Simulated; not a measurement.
Values are calculated unless marked as measured or tabulated.
Minus the highest occupied eigenvalue as an estimate of the ionisation energy, Tb60+ to Tb64+. The LB94 potential has the -1/r tail that LDA and GGA lack but no energy functional. Code: a radial shooting solver on a logarithmic mesh with Libxc functionals. Model: scalar-relativistic Kohn-Sham, LB94 model potential, spin-polarised, spherical densities, finite nucleus; open shells are filled with parallel spins first (spin-orbit coupling, left out, can overturn this in heavy ions); Fermi nuclear charge, rms radius 5.06 fm.

\begin{tabular}{lrrrrrr}
species & configuration & HOMO & -e(HOMO) (eV) & <r> (bohr) & IE, NIST (eV) & kind \\ \hline
Tb60+ & [He] 2s2 2p1 & 2p up & 13395.6 & 0.0764 & 14003 & theory \\
Tb61+ & [He] 2s2 & 2s & 14453.9 & 0.0872 & 14434 & theory \\
Tb62+ & [He] 2s1 & 2s up & 14735.8 & 0.0868 & 14721.0 & theory \\
Tb63+ & [He] & 1s & 59776 & 0.0214 & 59741.1 & theory \\
Tb64+ & 1s1 & 1s up & 60979 & 0.0212 & 61050 & theory \\
\end{tabular}

Reference values: NIST Atomic Spectra Database (exp. = measured, semi-emp. = semi-empirical, theory = theoretical value adopted there). Open shells are spherical and high-spin; term and fine-structure splittings are not resolved. Spin-orbit splitting is averaged out at the scalar-relativistic level.

Timing: 5 timed runs behind this took 0.03 to 0.08 s of wall time each (median 0.06 s), on one thread (processor not recorded).
